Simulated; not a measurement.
Relaxation of fac-Mo(C2H4)3(CO)3 (C₉H₁₂MoO₃) with RKS PBE-D4/def2-SVP.

```sh
$ dft run in.yaml --threads 4 --pin off --events-out ev --progress --plain --max-ram 9574MiB
```

```yaml
crystal:
  periodic: [false, false, false]
  atoms:
    - {symbol: Mo, position_ang: [-0.290870, -0.300570, -0.295870]}
    - {symbol: C, position_ang: [0.219520, -0.386920, 2.015790]}
    - {symbol: C, position_ang: [-1.141580, -0.478500, 1.949100]}
    - {symbol: H, position_ang: [0.796940, -1.283030, 2.218230]}
    - {symbol: H, position_ang: [0.674270, 0.536910, 2.355380]}
    - {symbol: H, position_ang: [-1.761490, 0.371910, 2.209500]}
    - {symbol: H, position_ang: [-1.625530, -1.443190, 2.058710]}
    - {symbol: C, position_ang: [-0.277480, -0.353330, -2.232640]}
    - {symbol: O, position_ang: [-0.358800, -0.400600, -3.371450]}
    - {symbol: C, position_ang: [2.010870, 0.247640, -0.390140]}
    - {symbol: C, position_ang: [1.967530, -1.115920, -0.460240]}
    - {symbol: H, position_ang: [2.204940, 0.813650, -1.295360]}
    - {symbol: H, position_ang: [2.343490, 0.722130, 0.526260]}
    - {symbol: H, position_ang: [2.238720, -1.717930, 0.399690]}
    - {symbol: H, position_ang: [2.086590, -1.613090, -1.417300]}
    - {symbol: C, position_ang: [-2.227150, -0.321630, -0.351760]}
    - {symbol: O, position_ang: [-3.364080, -0.424340, -0.401010]}
    - {symbol: C, position_ang: [-0.422260, 2.008530, 0.213840]}
    - {symbol: C, position_ang: [-0.494290, 1.941320, -1.148470]}
    - {symbol: H, position_ang: [-1.329080, 2.196520, 0.779060]}
    - {symbol: H, position_ang: [0.489610, 2.363390, 0.680780]}
    - {symbol: H, position_ang: [0.360010, 2.216340, -1.756300]}
    - {symbol: H, position_ang: [-1.453970, 2.035840, -1.645340]}
    - {symbol: C, position_ang: [-0.310100, -2.237640, -0.281590]}
    - {symbol: O, position_ang: [-0.335810, -3.377490, -0.358890]}
basis:
  gaussian: {orbitals: def2-SVP}
hamiltonian: {xc: pbe, dispersion: d4}
scf: {lower_state_search: "off"}
output: {orbitals: {seedname: orbitals}}
relax: {f_tol: 0.03, max_steps: 70}
```

It took 3.9 min on 4 threads of Intel Xeon on a shared host.

Positions (Å) and forces (eV/Å) at steps 1, 2, 3, 4, 5, 7 of 7:

```xyz
25
step=1 energy=-17497.5641 eV
Mo   -0.291   -0.301   -0.296    1.408    1.453    1.416
C     0.220   -0.387    2.016    0.822    0.014    0.316
C    -1.142   -0.478    1.949   -0.794   -0.133    0.194
H     0.797   -1.283    2.218    0.394   -0.494   -0.067
H     0.674    0.537    2.355    0.328    0.558   -0.018
H    -1.761    0.372    2.209   -0.398    0.492   -0.016
H    -1.626   -1.443    2.059   -0.328   -0.508   -0.035
C    -0.277   -0.353   -2.233   -0.078   -0.135    1.453
O    -0.359   -0.401   -3.371   -0.061   -0.112   -2.815
C     2.011    0.248   -0.390    0.307    0.818   -0.001
C     1.968   -1.116   -0.460    0.212   -0.790   -0.125
H     2.205    0.814   -1.295   -0.075    0.386   -0.499
H     2.343    0.722    0.526   -0.025    0.338    0.553
H     2.239   -1.718    0.400   -0.010   -0.388    0.497
H     2.087   -1.613   -1.417   -0.031   -0.333   -0.497
C    -2.227   -0.322   -0.352    1.453   -0.058   -0.125
O    -3.364   -0.424   -0.401   -2.822   -0.113   -0.117
C    -0.422    2.009    0.214   -0.001    0.318    0.819
C    -0.494    1.941   -1.148   -0.129    0.194   -0.788
H    -1.329    2.197    0.779   -0.502   -0.076    0.389
H     0.490    2.363    0.681    0.555   -0.009    0.338
H     0.360    2.216   -1.756    0.502   -0.006   -0.396
H    -1.454    2.036   -1.645   -0.504   -0.044   -0.336
C    -0.310   -2.238   -0.282   -0.163    1.436   -0.082
O    -0.336   -3.377   -0.359   -0.060   -2.809   -0.057
25
step=2 energy=-17497.9632 eV
Mo   -0.272   -0.281   -0.277   -0.492   -0.513   -0.496
C     0.253   -0.394    2.065    0.301    0.277   -0.032
C    -1.131   -0.483    2.017   -0.088    0.268   -0.092
H     0.870   -1.296    2.195   -0.024   -0.019    0.066
H     0.755    0.573    2.262   -0.144   -0.228    0.089
H    -1.768    0.407    2.157    0.084   -0.131    0.131
H    -1.642   -1.451    2.101   -0.041   -0.092    0.036
C    -0.286   -0.398   -2.263    0.069    0.111    0.048
O    -0.358   -0.480   -3.424    0.011   -0.073   -0.025
C     2.060    0.281   -0.399   -0.034    0.302    0.266
C     2.036   -1.105   -0.465   -0.090   -0.084    0.262
H     2.180    0.885   -1.311    0.066   -0.023   -0.016
H     2.251    0.802    0.560    0.090   -0.144   -0.224
H     2.188   -1.725    0.435    0.128    0.084   -0.128
H     2.128   -1.630   -1.425    0.038   -0.039   -0.088
C    -2.256   -0.332   -0.396    0.048    0.072    0.107
O    -3.416   -0.427   -0.479   -0.028    0.010   -0.072
C    -0.433    2.058    0.247    0.264   -0.027    0.298
C    -0.500    2.010   -1.137    0.261   -0.088   -0.080
H    -1.346    2.172    0.851   -0.018    0.065   -0.026
H     0.523    2.273    0.764   -0.221    0.083   -0.144
H     0.397    2.167   -1.761   -0.127    0.128    0.079
H    -1.461    2.076   -1.663   -0.089    0.037   -0.041
C    -0.355   -2.268   -0.292    0.109    0.048    0.073
O    -0.416   -3.431   -0.362   -0.074   -0.023    0.008
25
step=3 energy=-17497.9729 eV
Mo   -0.303   -0.314   -0.308    0.152    0.163    0.153
C     0.258   -0.393    2.054    0.115    0.129    0.132
C    -1.129   -0.470    2.015   -0.148    0.110    0.154
H     0.862   -1.308    2.174   -0.041    0.022   -0.043
H     0.757    0.551    2.356   -0.127   -0.208   -0.180
H    -1.753    0.409    2.279    0.145   -0.204   -0.197
H    -1.643   -1.442    2.080    0.013    0.013    0.007
C    -0.286   -0.434   -2.296   -0.023    0.026   -0.118
O    -0.336   -0.528   -3.460    0.047   -0.002    0.220
C     2.049    0.287   -0.398    0.129    0.112    0.122
C     2.034   -1.102   -0.452    0.156   -0.139    0.109
H     2.159    0.878   -1.323   -0.043   -0.042    0.024
H     2.342    0.806    0.538   -0.174   -0.130   -0.201
H     2.307   -1.707    0.437   -0.197    0.137   -0.199
H     2.108   -1.631   -1.416    0.005    0.014    0.012
C    -2.291   -0.333   -0.430   -0.118   -0.024    0.025
O    -3.454   -0.406   -0.526    0.219    0.051   -0.001
C    -0.431    2.046    0.252    0.116    0.131    0.112
C    -0.486    2.008   -1.136    0.104    0.154   -0.138
H    -1.357    2.151    0.842    0.024   -0.043   -0.042
H     0.500    2.362    0.765   -0.195   -0.178   -0.126
H     0.398    2.285   -1.747   -0.194   -0.196    0.137
H    -1.451    2.057   -1.665    0.012    0.004    0.013
C    -0.390   -2.303   -0.292    0.032   -0.118   -0.017
O    -0.463   -3.469   -0.341   -0.009    0.219    0.043
25
step=4 energy=-17498.0060 eV
Mo   -0.291   -0.301   -0.296    0.036    0.036    0.032
C     0.267   -0.436    2.062   -0.026   -0.013   -0.039
C    -1.122   -0.472    2.030    0.015   -0.031   -0.013
H     0.833   -1.373    2.170    0.024   -0.003    0.040
H     0.802    0.489    2.323    0.001    0.032   -0.034
H    -1.722    0.428    2.232    0.007   -0.003    0.024
H    -1.662   -1.428    2.114    0.006    0.025   -0.032
C    -0.273   -0.418   -2.276    0.008    0.011   -0.009
O    -0.306   -0.520   -3.438    0.013   -0.016   -0.017
C     2.058    0.294   -0.442   -0.039   -0.027   -0.012
C     2.049   -1.095   -0.453   -0.014    0.015   -0.032
H     2.156    0.846   -1.388    0.040    0.024   -0.003
H     2.309    0.850    0.474   -0.035    0.002    0.032
H     2.260   -1.676    0.458    0.025    0.008   -0.003
H     2.143   -1.651   -1.400   -0.033    0.006    0.025
C    -2.271   -0.319   -0.414   -0.012    0.007    0.011
O    -3.432   -0.374   -0.515   -0.018    0.013   -0.016
C    -0.475    2.055    0.260   -0.012   -0.040   -0.027
C    -0.488    2.023   -1.129   -0.031   -0.015    0.015
H    -1.423    2.146    0.811   -0.004    0.040    0.023
H     0.437    2.331    0.810    0.033   -0.034    0.002
H     0.418    2.240   -1.715   -0.003    0.024    0.008
H    -1.437    2.091   -1.685    0.025   -0.032    0.007
C    -0.374   -2.282   -0.280    0.011   -0.012    0.006
O    -0.456   -3.446   -0.314   -0.016   -0.018    0.013
25
step=5 energy=-17498.0062 eV
Mo   -0.298   -0.308   -0.303    0.051    0.051    0.050
C     0.273   -0.437    2.038   -0.010   -0.042   -0.020
C    -1.116   -0.476    2.022   -0.028    0.016    0.031
H     0.849   -1.365    2.172    0.014   -0.001   -0.018
H     0.804    0.501    2.259    0.001    0.007    0.071
H    -1.709    0.424    2.244   -0.012   -0.004   -0.049
H    -1.661   -1.429    2.108    0.045    0.010    0.016
C    -0.257   -0.421   -2.284   -0.005   -0.017   -0.079
O    -0.258   -0.519   -3.447   -0.001   -0.007    0.032
C     2.034    0.300   -0.442   -0.020   -0.010   -0.042
C     2.040   -1.089   -0.457    0.032   -0.028    0.018
H     2.157    0.861   -1.381   -0.018    0.014   -0.001
H     2.244    0.851    0.486    0.071    0.003    0.007
H     2.273   -1.662    0.454   -0.049   -0.012   -0.004
H     2.136   -1.650   -1.400    0.015    0.046    0.009
C    -2.279   -0.303   -0.417   -0.078   -0.006   -0.017
O    -3.442   -0.325   -0.515    0.031   -0.001   -0.007
C    -0.476    2.031    0.266   -0.041   -0.021   -0.010
C    -0.492    2.014   -1.123    0.017    0.033   -0.028
H    -1.416    2.148    0.826   -0.001   -0.018    0.014
H     0.449    2.266    0.812    0.006    0.070    0.001
H     0.414    2.252   -1.702   -0.003   -0.050   -0.012
H    -1.437    2.084   -1.685    0.009    0.015    0.045
C    -0.378   -2.291   -0.264   -0.016   -0.079   -0.005
O    -0.456   -3.455   -0.267   -0.008    0.031   -0.002
25
step=7 energy=-17498.0135 eV
Mo   -0.292   -0.302   -0.297    0.002    0.003    0.003
C     0.268   -0.415    2.050   -0.003   -0.001    0.007
C    -1.119   -0.491    2.021    0.001   -0.003   -0.008
H     0.867   -1.330    2.174    0.000    0.000    0.004
H     0.770    0.531    2.302   -0.001    0.005    0.000
H    -1.744    0.391    2.228    0.010   -0.003    0.001
H    -1.634   -1.461    2.100    0.002    0.000    0.002
C    -0.252   -0.430   -2.279    0.011   -0.008    0.000
O    -0.256   -0.544   -3.440   -0.005   -0.001   -0.011
C     2.045    0.296   -0.421    0.007   -0.003   -0.001
C     2.040   -1.093   -0.472   -0.008    0.001   -0.003
H     2.159    0.881   -1.347    0.004    0.000    0.000
H     2.288    0.820    0.516    0.000   -0.002    0.005
H     2.258   -1.698    0.422    0.001    0.010   -0.004
H     2.129   -1.624   -1.432    0.002    0.002    0.000
C    -2.274   -0.298   -0.426    0.000    0.010   -0.008
O    -3.435   -0.322   -0.541   -0.011   -0.006   -0.001
C    -0.454    2.042    0.261   -0.001    0.007   -0.003
C    -0.507    2.013   -1.127   -0.003   -0.008    0.001
H    -1.381    2.150    0.846    0.000    0.004    0.000
H     0.479    2.310    0.779    0.005    0.000   -0.001
H     0.382    2.235   -1.737   -0.004    0.001    0.010
H    -1.469    2.076   -1.658    0.000    0.003    0.001
C    -0.387   -2.286   -0.260   -0.008    0.001    0.010
O    -0.482   -3.449   -0.264   -0.001   -0.011   -0.005
```

In the def2 sets Mo takes a core potential; there is no spin–orbit coupling.
